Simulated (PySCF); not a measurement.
CH$_{4}$OZn, charge -1, doublet, geometry from GFN2-xTB (such geometries of metal compounds can be far from the true shape) (a state made from the parent by changing its charge; the spin is typed, not shown lowest) (in this run its highest filled SCF level lies above zero, so its values depend strongly on the basis, on diffuse functions most of all); PBE/6-31G, IEF-PCM(n-hexane) (PySCF).

Input for PySCF:
```python
from pyscf import gto, scf, dft, solvent

mol = gto.M(
    atom='''
Zn    0.072668    0.136092    0.458562
C    -0.241562    1.465092   -1.462803
H    -1.076813    2.172355   -1.382162
H    -0.458082    0.808431   -2.307860
H     0.643077    2.055444   -1.732345
O     0.007441   -1.906179   -0.015649
H     0.101612   -2.660103    0.567510
''',
    basis='6-31g',
    charge=-1,
    spin=1,
    verbose=4,
)

mf = dft.UKS(mol)
mf.xc = 'pbe'
mf = mf.PCM()
mf.with_solvent.method = 'IEF-PCM'
mf.with_solvent.eps = 1.8819
mf.kernel()
mf.analyze()
```

What the program printed (banner, timings and long lists left out):

```
PySCF version 2.14.0

[INPUT] verbose = 4
[INPUT] num. atoms = 7
[INPUT] num. electrons = 49
[INPUT] charge = -1
[INPUT] spin (= nelec alpha-beta = 2S) = 1
[INPUT] symmetry False subgroup None
[INPUT] Mole.unit = angstrom
[INPUT] Symbol           X                Y                Z      unit          X                Y                Z       unit  Magmom
[...]
nuclear repulsion = 147.827139908781
number of shells = 29
number of NR pGTOs = 150
number of NR cGTOs = 53
basis = 6-31g
ecp = {}

******** <class 'pyscf.solvent._attach_solvent.PCMUKS'> ********
method = PCMUKS
initial guess = minao
damping factor = 0
level_shift factor = 0
DIIS = <class 'pyscf.scf.diis.CDIIS'>
diis_start_cycle = 1
diis_space = 8
diis_damp = 0
SCF conv_tol = 1e-09
SCF conv_tol_grad = None
SCF max_cycles = 50
direct_scf = True
direct_scf_tol = 1e-13
number electrons alpha = 25  beta = 24
XC library pyscf.dft.libxc version 7.1.2
    S. Lehtola, C. Steigemann, M. J. T. Oliveira, and M. A. L. Marques,  SoftwareX 7, 1–5 (2018)
XC functionals = pbe
    J. P. Perdew, K. Burke, and M. Ernzerhof,  Phys. Rev. Lett. 77, 3865 (1996)
    J. P. Perdew, K. Burke, and M. Ernzerhof,  Phys. Rev. Lett. 78, 1396 (1997)
    J. P. Perdew, K. Burke, and M. Ernzerhof,  Phys. Rev. Lett. 77, 3865 (1996)
    J. P. Perdew, K. Burke, and M. Ernzerhof,  Phys. Rev. Lett. 78, 1396 (1997)
radial grids:
    Treutler-Ahlrichs [JCP 102, 346 (1995); DOI:10.1063/1.469408] (M4) radial grids

becke partition: Becke, JCP 88, 2547 (1988); DOI:10.1063/1.454033
pruning grids: <function nwchem_prune>
grids dens level: 3
symmetrized grids: False
atomic radii adjust function: <function treutler_atomic_radii_adjust>
small_rho_cutoff = 0
******** <class 'pyscf.solvent.pcm.PCM'> (In testing) ********

WARN: PCM is an experimental feature. It is still in testing.
Features and APIs may be changed in the future.

lebedev_order = 29 (302 grids per sphere)
eps = 1.8819
frozen = False
Set gradient conv threshold to 3.16228e-05
tot grids = 88072
PCM E_diel = -0.00199622646560253
Solvent Energy = -0.00199622646560253
init E= -1893.72104433232

PCM E_diel = -0.0540629699996578
Solvent Energy = -0.0540629699996578
cycle= 1 E= -1894.03562729297  delta_E= -0.315  |g|= 0.819  |ddm|= 1.54
PCM E_diel = -0.281786282465645
Solvent Energy = -0.281786282465645
cycle= 2 E= -1889.58643983783  delta_E= 4.45  |g|= 2.24  |ddm|= 3.38
PCM E_diel = -0.0535042944187581
Solvent Energy = -0.0535042944187581
cycle= 3 E= -1894.12358313897  delta_E= -4.54  |g|= 0.61  |ddm|= 3.17
PCM E_diel = -0.0450765265345331
Solvent Energy = -0.0450765265345331
cycle= 4 E= -1894.311876293  delta_E= -0.188  |g|= 0.253  |ddm|= 0.829
PCM E_diel = -0.0402760895770899
Solvent Energy = -0.0402760895770899
cycle= 5 E= -1894.35145988052  delta_E= -0.0396  |g|= 0.0656  |ddm|= 0.382
PCM E_diel = -0.0401021678817442
Solvent Energy = -0.0401021678817442
cycle= 6 E= -1894.35486839449  delta_E= -0.00341  |g|= 0.0276  |ddm|= 0.121
PCM E_diel = -0.0403463066108754
Solvent Energy = -0.0403463066108754
cycle= 7 E= -1894.35506965286  delta_E= -0.000201  |g|= 0.00675  |ddm|= 0.0227
PCM E_diel = -0.040398004372267
Solvent Energy = -0.040398004372267
cycle= 8 E= -1894.35508070004  delta_E= -1.1e-05  |g|= 0.0016  |ddm|= 0.00719
PCM E_diel = -0.0403838092106031
Solvent Energy = -0.0403838092106031
cycle= 9 E= -1894.35508233416  delta_E= -1.63e-06  |g|= 0.000349  |ddm|= 0.00265
PCM E_diel = -0.0403891589586981
Solvent Energy = -0.0403891589586981
cycle= 10 E= -1894.35508241401  delta_E= -7.98e-08  |g|= 3.41e-05  |ddm|= 0.000506
PCM E_diel = -0.0403892453649412
Solvent Energy = -0.0403892453649412
cycle= 11 E= -1894.35508241525  delta_E= -1.24e-09  |g|= 8.39e-06  |ddm|= 8.23e-05
PCM E_diel = -0.0403892586177194
Solvent Energy = -0.0403892586177194
cycle= 12 E= -1894.35508241532  delta_E= -7.32e-11  |g|= 2.35e-06  |ddm|= 1.88e-05
PCM E_diel = -0.040389161381951
Solvent Energy = -0.040389161381951
Extra cycle  E= -1894.35508241532  delta_E= 2.27e-12  |g|= 5.51e-06  |ddm|= 9.06e-06
converged SCF energy = -1894.35508241532  <S^2> = 0.75240105  2S+1 = 2.0023996
**** SCF Summaries ****
Total Energy =                       -1894.355082415321249
Nuclear Repulsion Energy =             147.827139908781305
One-electron Energy =                -2946.048453778480052
Two-electron Energy =                  903.906620615759266
Two-electron Coulomb Energy =          990.334405723770942
DFT Exchange-Correlation Energy =      -86.427785108011719
**** MO energy ****
                             alpha | beta                alpha | beta
[...]
To work with the spin densities directly, `use mulliken_meta_spin()` only printing them here.

 ** Mulliken spin pop alpha/beta on meta-lowdin orthogonal AOs **
 ** Mulliken Spin Density (per AO)  **
spin_pop of  0 Zn 1s        0.00000
spin_pop of  0 Zn 2s        0.00000
spin_pop of  0 Zn 3s        0.00001
spin_pop of  0 Zn 4s        0.37408
spin_pop of  0 Zn 5s        0.03426
spin_pop of  0 Zn 2px      -0.00000
spin_pop of  0 Zn 2py       0.00000
spin_pop of  0 Zn 2pz       0.00000
spin_pop of  0 Zn 3px      -0.00000
spin_pop of  0 Zn 3py      -0.00000
spin_pop of  0 Zn 3pz       0.00000
spin_pop of  0 Zn 4px       0.00936
spin_pop of  0 Zn 4py       0.01197
spin_pop of  0 Zn 4pz       0.14725
spin_pop of  0 Zn 5px       0.00018
spin_pop of  0 Zn 5py      -0.00012
spin_pop of  0 Zn 5pz       0.00034
spin_pop of  0 Zn 3dxy      0.00004
spin_pop of  0 Zn 3dyz      0.00358
spin_pop of  0 Zn 3dz^2    -0.00067
spin_pop of  0 Zn 3dxz      0.00017
spin_pop of  0 Zn 3dx2-y2    0.00888
spin_pop of  0 Zn 4dxy     -0.00001
spin_pop of  0 Zn 4dyz      0.00004
spin_pop of  0 Zn 4dz^2     0.00001
spin_pop of  0 Zn 4dxz     -0.00001
spin_pop of  0 Zn 4dx2-y2    0.00000
spin_pop of  1 C 1s       -0.00000
spin_pop of  1 C 2s        0.06080
spin_pop of  1 C 3s        0.00442
spin_pop of  1 C 2px       0.01084
spin_pop of  1 C 2py       0.06365
spin_pop of  1 C 2pz       0.15030
spin_pop of  1 C 3px       0.00012
spin_pop of  1 C 3py       0.00840
spin_pop of  1 C 3pz       0.00434
spin_pop of  2 H 1s       -0.00550
spin_pop of  2 H 2s        0.00005
spin_pop of  3 H 1s       -0.00209
spin_pop of  3 H 2s        0.00027
spin_pop of  4 H 1s       -0.00526
spin_pop of  4 H 2s        0.00004
spin_pop of  5 O 1s       -0.00000
spin_pop of  5 O 2s        0.00681
spin_pop of  5 O 3s        0.00259
spin_pop of  5 O 2px      -0.00402
spin_pop of  5 O 2py       0.05139
spin_pop of  5 O 2pz       0.06098
spin_pop of  5 O 3px      -0.00009
spin_pop of  5 O 3py       0.00503
spin_pop of  5 O 3pz      -0.00033
spin_pop of  6 H 1s       -0.00247
spin_pop of  6 H 2s        0.00035
 ** Mulliken Spin Density (per atom)  **
spin density of  0 Zn =      0.58938
spin density of  1 C =      0.30286
spin density of  2 H =     -0.00546
spin density of  3 H =     -0.00182
spin density of  4 H =     -0.00522
spin density of  5 O =      0.12237
spin density of  6 H =     -0.00212
 ** Mulliken pop alpha/beta on meta-lowdin orthogonal AOs **
 ** Mulliken pop       alpha | beta **
In total            25.00000 | 24.00000
 ** Mulliken atomic charges   ( Nelec_alpha | Nelec_beta ) **
charge of  0Zn =      0.27695  (    15.15621     14.56683 )
charge of  1C =     -0.79098  (     3.54692      3.24406 )
charge of  2H =      0.07428  (     0.46013      0.46559 )
charge of  3H =      0.08191  (     0.45814      0.45996 )
charge of  4H =      0.07465  (     0.46006      0.46529 )
charge of  5O =     -0.98625  (     4.55431      4.43194 )
charge of  6H =      0.26944  (     0.36422      0.36634 )

WARN: System has nonzero charge -1; the dipole moment is origin-dependent.
Location of origin: [0. 0. 0.]

Dipole moment(X, Y, Z, Debye):  0.00546,  0.22770,  0.05833
```
